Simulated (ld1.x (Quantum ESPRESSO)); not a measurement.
**revPBE RRKJ dataset for holmium, scalar-relativistic all-electron reference.**

Input for ld1.x (Quantum ESPRESSO) 7.5:

```
&input
   title='Ho', zed=67., rel=1, dft='REVPBE', iswitch=3,
   config='[Xe] 4f11 5d0 6s2 6p0',
   nld=4, rlderiv=3.80, eminld=-4.0, emaxld=5.0, deld=0.02
 /
 &inputp
   pseudotype=2, tm=.false., lloc=3,
   nlcc=.true., rcore=0.65,
   file_pseudopw='Ho.UPF', file_wfcaegen='ae.wfc', file_wfcncgen='nc.wfc', file_beta='beta', file_chi='chi'
 /
4
6S  1  0   2.00   0.00  3.50  3.50  0.0
5P  2  1   6.00   0.00  1.45  1.45  0.0
5D  3  2   0.00   0.00  2.70  2.70  0.0
4F  4  3  11.00   0.00  0.75  0.75  0.0
 &test
   configts(1)='4f11 5p6 5d0 6s2 6p0'
 /
```

Command:

```bash
ld1.x < Ho.in > Ho.out
```

Output (shortened: banner, matrices, multipoles, cross overlaps and the repeated all-electron block are left out):

```
[... start of the log left out ...]
     s(3P/3P) =  1.000000  <r> =   0.2289  <r2> =    0.0607  r(max) =   0.2086
     s(4S/4S) =  1.000000  <r> =   0.5188  <r2> =    0.3038  r(max) =   0.4821
     s(4P/4P) =  1.000000  <r> =   0.5501  <r2> =    0.3443  r(max) =   0.5068
     s(3D/3D) =  1.000000  <r> =   0.2078  <r2> =    0.0507  r(max) =   0.1687
     s(5S/5S) =  1.000000  <r> =   1.2768  <r2> =    1.8373  r(max) =   1.1420
     s(5P/5P) =  1.000000  <r> =   1.5201  <r2> =    2.6375  r(max) =   1.2941
     s(4D/4D) =  1.000000  <r> =   0.5964  <r2> =    0.4131  r(max) =   0.5261
     s(4F/4F) =  1.000001  <r> =   0.8557  <r2> =    1.0300  r(max) =   0.5261
     s(5D/5D) =  1.000000  <r> =   3.6623  <r2> =   17.7357  r(max) =   2.1071
     s(6S/6S) =  1.000000  <r> =   4.0901  <r2> =   19.1093  r(max) =   3.4740
     s(6P/6P) =  1.000000  <r> =   6.0247  <r2> =   42.2332  r(max) =   4.7484

     ------------------------ End of All-electron run ------------------------

     --------------------- Generating NC pseudopotential ---------------------

      Generating local pot.: lloc=3, matching radius rcloc =   0.7500

      Computing core charge for nlcc:

       r > 0.65 : true rho core
       r < 0.65 : rho core = a sin(br)/r    a=  77.76  b=   3.85

      Integrated core pseudo-charge :  21.26
     Message from routine compute phi:
     negative determinant

      ld=  -0.005680 f2ae  0.175114 faenor  0.375896
           0        1266        1265   99.018567257878956

 %%%%%%%%%%%%%%%%%%%%%%%%%%%%%%%%%%%%%%%%%%%%%%%%%%%%%%%%%%%%%%%%%%%%%%%%%%%%%%
     Error in routine compute_chi (1):
     n is too large
 %%%%%%%%%%%%%%%%%%%%%%%%%%%%%%%%%%%%%%%%%%%%%%%%%%%%%%%%%%%%%%%%%%%%%%%%%%%%%%

     stopping ...
```

The run stopped because the Bessel-function wave could not be built (negative determinant in compute_phi), and the routine for χ then failed on it.

The run took about 0.13 s on one core of a shared server CPU.
